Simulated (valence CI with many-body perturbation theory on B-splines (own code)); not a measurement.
# Th83+: what each term of the Hamiltonian does

Calculated by configuration interaction combined with many-body perturbation theory (CI+MBPT): five valence electrons over a frozen Dirac-Fock core [He], a basis of 9 s, 9 p, 8 d, 6 f, 3 g, 1 h functions for each j, with the one-electron correlation potential Σ1 (screened to all orders), the two-electron term Σ2, the three-electron term Σ3, Breit, model QED; selected single and double excitations, second order for the rest (own B-spline code, finite nucleus).

The last digits are not significant, and no measured levels were compared; by estimate large intervals hold to a few tenths of a per cent, small ones and those within an open d or f shell to about a per cent. Among the levels kept, up to 1300 cm⁻¹ of a level comes from second order outside the variational space, and about a tenth of that is noise between levels of different J, which matters for small intervals.

Each rung adds one term. CI alone is the Dirac-Coulomb CI over the frozen core; QED comes last and gives the full result, which names the levels. Energies are above (2s^2 2p1/2^2 2p3/2) J=3/2 on the same rung, in × 10³ cm⁻¹.

Levels are named by their leading jj configuration (3d3/2^4 stands for four electrons in 3d with j = 3/2), which in mixed levels can hold well under half, so a name can repeat and another be missing. Letters in brackets count levels of one name in rising energy.

| Level | CI alone |
| --- | --- |
| (2s^2 2p1/2 2p3/2^2) J=3/2 | 28868 |
| (2s^2 2p1/2 2p3/2^2) J=5/2 | 29192 |
| (2s^2 2p1/2 2p3/2^2) J=1/2 | 29602 |
| (2s 2p1/2^2 2p3/2^2) J=5/2 | 32852 |
| (2s 2p1/2^2 2p3/2^2) J=1/2 | 33834 |
| (2s 2p1/2^2 2p3/2^2) J=3/2 | 33941 |
| (2s^2 2p3/2^3) J=3/2 | 58602 |
| (2s 2p1/2 2p3/2^3) J=3/2 [a] | 61949 |
| (2s 2p1/2 2p3/2^3) J=5/2 | 62467 |
| (2s 2p1/2 2p3/2^3) J=1/2 | 63069 |
| (2s 2p1/2 2p3/2^3) J=3/2 [b] | 63187 |
| (2p1/2^2 2p3/2^3) J=3/2 | 67422 |
| (2s 2p3/2^4) J=1/2 | 92152 |
| (2p1/2 2p3/2^4) J=1/2 | 96634 |
| (2s^2 2p1/2^2 3s) J=1/2 | 104479 |
| (2s^2 2p1/2^2 3p1/2) J=1/2 | 105657 |

(1) What do these energies become with core correlation, Breit and QED?

(2) How does the ionisation energy move along the ladder, and which term matters most?

Answers

(1) (2s^2 2p1/2 2p3/2^2) J=3/2 28530 (-337.40); (2s^2 2p1/2 2p3/2^2) J=5/2 28703 (-488.37); (2s^2 2p1/2 2p3/2^2) J=1/2 29307 (-294.45); (2s 2p1/2^2 2p3/2^2) J=5/2 32402 (-449.25); (2s 2p1/2^2 2p3/2^2) J=1/2 33544 (-289.69); (2s 2p1/2^2 2p3/2^2) J=3/2 33554 (-386.64); (2s^2 2p3/2^3) J=3/2 57940 (-662.39); (2s 2p1/2 2p3/2^3) J=3/2 [a] 61259 (-690.07); (2s 2p1/2 2p3/2^3) J=5/2 61610 (-856.44); (2s 2p1/2 2p3/2^3) J=1/2 62382 (-687.40); (2s 2p1/2 2p3/2^3) J=3/2 [b] 62416 (-770.53); (2p1/2^2 2p3/2^3) J=3/2 66688 (-733.75); (2s 2p3/2^4) J=1/2 91163 (-988.47); (2p1/2 2p3/2^4) J=1/2 95560 (-1073.8); (2s^2 2p1/2^2 3s) J=1/2 104413 (-65.50); (2s^2 2p1/2^2 3p1/2) J=1/2 105592 (-65.26).

(2) CI alone 25390, + Σ1 25390, + Σ2 25391, + Σ3 25390, + Breit 25366, + QED 25360 eV. The largest step is Breit, -24 eV. NIST lists 25360 ± 190 eV (theoretical).

The calculation behind this took 2.7 min on one thread of Arm Neoverse V1. The host was shared with other jobs, which can slow a run.
